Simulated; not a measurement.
Consider the redistribution: `[NH2][AlH][CH]1CC1` + `NC#C[SiH3]` → `NC#[C][AlH][NH2]` + `[SiH3]C1CC1`.

Gas-phase electronic energies from the program, PBE0-D4/def2-TZVP geometries. CCSD(T)/CBS adds triple-zeta CCSD(T) − MP2 to the extrapolated MP2 energy (def2 sets, frozen cores). DFT in def2-TZVPP. B3LYP here is the variant with VWN-RPA as its local correlation; programs differ in this. Each species was taken in one conformer, which may not be the lowest.

| level | ΔE (kJ/mol) |
| --- | --- |
| PBE0-D4 | -32.1 |
| B3LYP-D4 | -32.2 |
| MP2/def2-TZVPP | -32.5 |
| CCSD/def2-TZVPP | -34.2 |
| CCSD(T)/def2-TZVPP | -33.7 |
| HF/def2-QZVPP | -37.9 |
| SCS-MP2/def2-QZVPP | -32.2 |
| MP2/CBS(def2) | -31.9 |

Task: What does CCSD(T)/CBS give? (An estimate is asked.)

Result: the program gave: -33.1 kJ/mol. The listed levels differ from it by 1.0, 0.9, 0.6, -1.1, -0.6, -4.8, 0.9, 1.2 kJ/mol.

Largest T1 diagnostic among the species: 0.013.

In def2-TZVPP, CCSD(T) changes the Hartree–Fock value by +4.5 kJ/mol (the triples alone add +0.5 kJ/mol) and MP2 changes it by +5.7 kJ/mol.

CCSD(T)/CBS has its own doubt, a few kJ/mol and more with outer-core shells, so smaller differences from it don't rank the levels.

Wall-clock times of runs on species here (9 to 13 atoms): PBE0-D4/def2-TZVPP single point (4 runs), 2.8 to 5.5 s each; CCSD(T)/def2-TZVPP single point (4 runs), 71 s to 11 min each. They ran on 2 to 4 threads of various AMD EPYC and Arm Neoverse processors. The hosts were shared with other jobs. The program was a development build.
